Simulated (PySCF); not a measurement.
C3H2F5O, doublet, geometry from GFN2-xTB. Base run: MP2/STO-3G (PySCF).

Here is a job for PySCF.
```python
from pyscf import gto, scf, mp

mol = gto.Mole()
mol.atom = '''
    O    -0.633803   -1.466104   -0.781344
    C    -0.378977   -0.560012    0.258408
    C    -1.199926    0.695158    0.171487
    F    -1.293300    1.317114   -0.996973
    F    -2.396021    0.664901    0.768533
    C     1.121607   -0.216718    0.165962
    F     1.453724    0.338727   -0.992533
    F     1.462376    0.645281    1.134795
    F     1.874961   -1.302179    0.329288
    H    -1.555270   -1.755083   -0.766774
    H    -0.546185   -1.001247    1.254381
'''
mol.basis = 'sto-3g'
mol.charge = 0
mol.spin = 1
mol.verbose = 4
mol.build()

mf = scf.UHF(mol)
mf.kernel()

pt = mp.MP2(mf)
pt.kernel()
print('E(MP2) = %.10f' % pt.e_tot)
```

Each row names what was changed in the base input (with any setting that the change needs).

```json
[
 {"change": "base", "ΔE vs base (kcal/mol)": "0.000", "SCF-reference <S^2>": "0.758", "SCF cycles": "12", "SCF-reference dipole (D)": "2.07", "outcome": "converged"},
 {"change": "charge = 0; multiplicity = 4", "ΔE vs base (kcal/mol)": "307.2", "SCF-reference <S^2>": "3.768", "SCF cycles": "45", "SCF-reference dipole (D)": "1.59", "outcome": "converged"},
 {"change": "charge = -1; multiplicity = 1", "ΔE vs base (kcal/mol)": "147.7", "SCF-reference <S^2>": "0.000", "SCF cycles": "9", "SCF-reference dipole (D)": "-", "outcome": "converged"},
 {"change": "charge = 1; multiplicity = 3", "ΔE vs base (kcal/mol)": "-", "SCF-reference <S^2>": "-", "SCF cycles": "50", "SCF-reference dipole (D)": "-", "outcome": "not converged"},
 {"change": "charge = 1; multiplicity = 1", "ΔE vs base (kcal/mol)": "125.8", "SCF-reference <S^2>": "0.000", "SCF cycles": "12", "SCF-reference dipole (D)": "-", "outcome": "converged"},
 {"change": "charge = 0; multiplicity = 6", "ΔE vs base (kcal/mol)": "554.1", "SCF-reference <S^2>": "8.769", "SCF cycles": "27", "SCF-reference dipole (D)": "1.81", "outcome": "converged"},
 {"change": "charge = 2; multiplicity = 2", "ΔE vs base (kcal/mol)": "466.0", "SCF-reference <S^2>": "0.823", "SCF cycles": "35", "SCF-reference dipole (D)": "-", "outcome": "converged"}
]
```

Open shells are given as the SCF converged; they aren't shown to be the lowest states, and a large step between rows can be another state.

All states are at the same geometry, so the differences are vertical. Another spin state of an ion may lie lower. Anions depend strongly on diffuse functions, and one that lies above the neutral species isn't bound at this level. A row whose <S^2> is well above S(S+1) is a mixture of spin states.
